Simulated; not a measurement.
## Molecular dynamics of FH7OSi2

Input file:

```yaml
crystal:
  periodic: [false, false, false]
  atoms:
    - { symbol: Si, position_ang: [-0.103869, 0.118871, -0.107074] }
    - { symbol: F, position_ang: [-0.211234, 0.628154, 1.742171] }
    - { symbol: H, position_ang: [1.070184, -0.731029, 0.223513] }
    - { symbol: H, position_ang: [0.123852, 1.544302, -0.461234] }
    - { symbol: H, position_ang: [-0.527754, -0.461608, -1.443486] }
    - { symbol: O, position_ang: [-1.764528, -0.353009, 0.606553] }
    - { symbol: Si, position_ang: [-3.168102, -1.157695, 0.075206] }
    - { symbol: H, position_ang: [-2.823646, -2.563482, -0.255448] }
    - { symbol: H, position_ang: [-4.126246, -1.096985, 1.208126] }
    - { symbol: H, position_ang: [-3.6974, -0.447105, -1.114973] }
    - { symbol: H, position_ang: [-1.352956, 0.086785, 1.523344] }
basis:
  gaussian: { orbitals: def2-SVP }
hamiltonian:
  xc: b3lyp
  dispersion: d4
md:
  timestep: 0.5
  n_steps: 200
  ensemble: nve
  temperature: 300.0
  initial_velocities: maxwell_boltzmann
  seed: 10137
```

Launched with:

```bash
$ dft run input.yaml --threads 2 --pin off --max-ram 3072MiB --backend cpu --events-out ev --progress --plain --runs-dir out
```

It starts at the highest image of a converged band, a first-order saddle point between two minima.

Output, in part (step lines, the closing report, with atoms numbered from 0):

```
md step     0: t =     0.00 fs  T =   300.0 K  F+E_penalty+E_count = -20626.90124039 eV  E_kin = 0.349002 eV  conserved = -20626.55223839 eV  (22 SCF iters)
[... lines left out ...]
Total energy: -20627.71753558 eV, -758.0546374635 hartree
Atom 0 at     0.440849     0.456900    -0.105630 Å, force     0.569087    -1.272438    -0.632716 eV/Å
Atom 1 at     0.064189     0.789363     1.421109 Å, force    -0.574507     0.048980     0.930172 eV/Å
Atom 2 at     1.403216     1.521162    -0.455422 Å, force     0.109934     0.065316    -0.350758 eV/Å
Atom 3 at    -0.798826     0.479610    -0.952579 Å, force     0.281944     0.042644     0.130194 eV/Å
Atom 4 at     1.118507    -0.948545    -0.143533 Å, force    -0.522011     1.032354    -0.062084 eV/Å
Atom 5 at    -2.400334    -1.278163     1.226529 Å, force    -0.146258     0.549705    -0.257216 eV/Å
Atom 6 at    -3.510508    -1.117330    -0.034371 Å, force     0.660331     0.602420     0.223572 eV/Å
Atom 7 at    -3.225808    -2.200834    -0.978793 Å, force     0.180854    -0.151422    -0.385939 eV/Å
Atom 8 at    -4.890395    -1.261719     0.375492 Å, force    -0.844962    -0.186890     0.424014 eV/Å
Atom 9 at    -3.458819     0.280577    -0.620080 Å, force     0.200239    -0.400493    -0.032816 eV/Å
Atom 10 at    -2.218218    -0.436551     1.678539 Å, force     0.085348    -0.330177     0.013578 eV/Å
Dipole moment:     0.010723     0.213785    -0.253261 e Å
```

The steps, from the saved trajectory:

| time (fs) | T (K) | potential energy less start (eV) | conserved less start (meV/atom) |
| --- | --- | --- | --- |
| 0 | 300 | 0.000 | 0.00 |
| 3 | 197 | 0.121 | 0.09 |
| 6 | 171 | 0.151 | 0.08 |
| 9 | 185 | 0.134 | 0.02 |
| 12 | 111 | 0.221 | 0.11 |
| 15 | 205 | 0.111 | 0.02 |
| 18 | 171 | 0.151 | 0.08 |
| 21 | 165 | 0.158 | 0.07 |
| 24 | 198 | 0.119 | 0.04 |
| 27 | 177 | 0.145 | 0.08 |
| 30 | 242 | 0.068 | 0.05 |
| 33 | 274 | 0.031 | 0.06 |
| 36 | 296 | 0.005 | 0.07 |
| 39 | 324 | -0.028 | 0.05 |
| 42 | 343 | -0.050 | 0.06 |
| 45 | 374 | -0.086 | 0.06 |
| 48 | 391 | -0.106 | 0.06 |
| 51 | 439 | -0.161 | 0.05 |
| 54 | 443 | -0.165 | 0.07 |
| 57 | 498 | -0.230 | 0.07 |
| 60 | 581 | -0.326 | 0.05 |
| 63 | 648 | -0.404 | 0.08 |
| 66 | 775 | -0.552 | 0.04 |
| 69 | 823 | -0.608 | 0.06 |
| 72 | 887 | -0.683 | 0.06 |
| 75 | 932 | -0.735 | 0.05 |
| 78 | 942 | -0.746 | 0.07 |
| 81 | 1012 | -0.828 | 0.05 |
| 84 | 1043 | -0.864 | 0.06 |
| 87 | 1077 | -0.903 | 0.04 |
| 90 | 1052 | -0.874 | 0.05 |
| 93 | 994 | -0.807 | 0.07 |
| 96 | 992 | -0.804 | 0.06 |
| 99 | 998 | -0.811 | 0.05 |

The run went to its last step. The conserved energy stayed within 0.12 meV per atom of its start (net change 0.061 meV per atom), so the integration is sound. The kinetic energy rose, since the run started high on the potential surface and went downhill. It ends in pieces (FH3Si + H4OSi), so much of that is their flight and rotation, not heat. A run of 0.1 ps of so small a system gives no equilibrium averages. The orbitals stay closed-shell, which can raise the energy where a bond breaks towards radicals; this wasn't checked here.

Between its relaxed ends the band would form Si1–O6, F2–H11 and break Si1–F2, O6–H11. These pairs go: Si1–O6 1.87 → 3.59 Å, F2–H11 1.28 → 2.60 Å, Si1–F2 1.92 → 1.61 Å, O6–H11 1.10 → 0.97 Å. In the last frame they stand as before the step (other bonds may differ from the relaxed reactants and products). It ends as FH3Si + H4OSi. Pairs count as bonded within 1.25 times the sum of covalent radii (0.12 Å more for H–H).

Last frame:

```xyz
11
Properties=species:S:1:pos:R:3
Si 0.441 0.457 -0.106
F 0.064 0.789 1.421
H 1.403 1.521 -0.455
H -0.799 0.480 -0.953
H 1.119 -0.949 -0.143
O -2.400 -1.278 1.226
Si -3.510 -1.117 -0.034
H -3.226 -2.201 -0.979
H -4.890 -1.262 0.376
H -3.459 0.281 -0.620
H -2.218 -0.437 1.679
```

Run time: 5.5 min on 2 threads of Arm Neoverse V2, with other jobs on the host, peak memory 0.2 GiB.
